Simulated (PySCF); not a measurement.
# Correlation energy of Au(73+) (gold, charge +73)

[He] 2s2 2p2, high-spin 3P determinant. Calculation: PySCF 2.14, in an even-tempered Gaussian basis (15 s from 54 bohr⁻², ratio 2.5; 9 p from 70 bohr⁻², ratio 2.5; 5 d from 260 bohr⁻², ratio 2.7; 4 f from 390 bohr⁻², ratio 2.7); no relativity, point nucleus. Frozen: nothing; 6 electrons correlated; the 10 highest virtual orbitals of each spin left out.

| level | correlation energy (mhartree) |
| --- | --- |
| CCSD | -404.84 |
| (T) | -0.90 |
| CCSD(T) | -405.74 |

Diagnostics: T1 = 0.00017, D1 = 0.0004, largest double amplitude 0.107.

A non-relativistic calculation at this Z misses sizeable relativistic shifts. Spin-orbit coupling is strong in this species (close to jj coupling), so the high-spin LS determinant is a model state, not a physical level.

Cost of the coupled-cluster step: 27 s of wall time on 1 thread of Neoverse-N1 (shared host), for 6 correlated electrons.

Iterations:

```
CC2 = 0
CCSD nocc = (np.int64(4), np.int64(2)), nmo = (85, 85)
frozen orbitals [[85, 86, 87, 88, 89, 90, 91, 92, 93, 94], [85, 86, 87, 88, 89, 90, 91, 92, 93, 94]]
max_cycle = 100
direct = 0
conv_tol = 1e-08
conv_tol_normt = 1e-06
diis_space = 8
diis_start_cycle = 0
Init t2, MP2 energy = -0.292141245047432
Init E_corr(UCCSD) = -0.292141245047433
cycle = 1  E_corr(UCCSD) = -0.3531345738803  dE = -0.0609933288  norm(t1,t2) = 0.0265238
cycle = 2  E_corr(UCCSD) = -0.380888522720227  dE = -0.0277539488  norm(t1,t2) = 0.0123631
cycle = 3  E_corr(UCCSD) = -0.404898282031658  dE = -0.0240097593  norm(t1,t2) = 0.00573847
cycle = 4  E_corr(UCCSD) = -0.404837081776621  dE = 6.1200255e-05  norm(t1,t2) = 1.36898e-05
cycle = 5  E_corr(UCCSD) = -0.404839998730984  dE = -2.91695436e-06  norm(t1,t2) = 7.06128e-07
cycle = 6  E_corr(UCCSD) = -0.404840024702838  dE = -2.59718538e-08  norm(t1,t2) = 1.1931e-08
cycle = 7  E_corr(UCCSD) = -0.404840028735894  dE = -4.03305611e-09  norm(t1,t2) = 5.75471e-09
UCCSD converged
E(UCCSD) = -9107.200169645685  E_corr = -0.404840028735894
UCCSD(T) correction = -0.00089783506980669
```

At this charge a non-relativistic calculation is a model, useful for the Z dependence of the correlation energy.

Spin-orbit coupling is strong in this species, so the high-spin LS determinant is a model state.
